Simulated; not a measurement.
The geometry has D5h symmetry (within 0.05 Å) and had no frequency check at the DFT level, so a distortion to lower symmetry isn't ruled out.

B3LYP has the VWN-RPA correlation part, as in Gaussian. 

Cartesian coordinates (Å):
```xyz
22

Zn     0.0068    -0.0069     1.1522
Zn    -0.0021    -0.0057    -1.1522
C      1.2234    -0.0008     3.0908
H      2.3201    -0.0014     3.0957
C      0.3824     1.1580     3.0880
H      0.7220     2.2009     3.0897
C     -0.9794     0.7164     3.0899
H     -1.8663     1.3615     3.0930
C     -0.9803    -0.7153     3.0939
H     -1.8680    -1.3594     3.1009
C      0.3811    -1.1587     3.0943
H      0.7194    -2.2019     3.1024
C      1.2120     0.0000    -3.0948
H      2.3087    -0.0012    -3.1025
C      0.3718     1.1591    -3.0888
H      0.7118     2.2019    -3.0912
C     -0.9904     0.7183    -3.0864
H     -1.8769     1.3639    -3.0870
C     -0.9920    -0.7135    -3.0909
H     -1.8800    -1.3572    -3.0958
C      0.3693    -1.1574    -3.0961
H      0.7070    -2.2008    -3.1054
```
Charge 0, multiplicity 1.

Q: What LUMO, total energy, HOMO–LUMO gap, HOMO and vertical ionisation energy (Delta-SCF) does B3LYP-D3(BJ)/def2-SVPD // PBE-D3(BJ)/def2-SVP give?

A: 
The LUMO comes out as -0.28 eV and the total energy is -3945.2511 Ha. The HOMO–LUMO gap is 6.12 eV and the HOMO is -6.41 eV. The vertical ionisation energy (Delta-SCF) comes out as 7.96 eV.
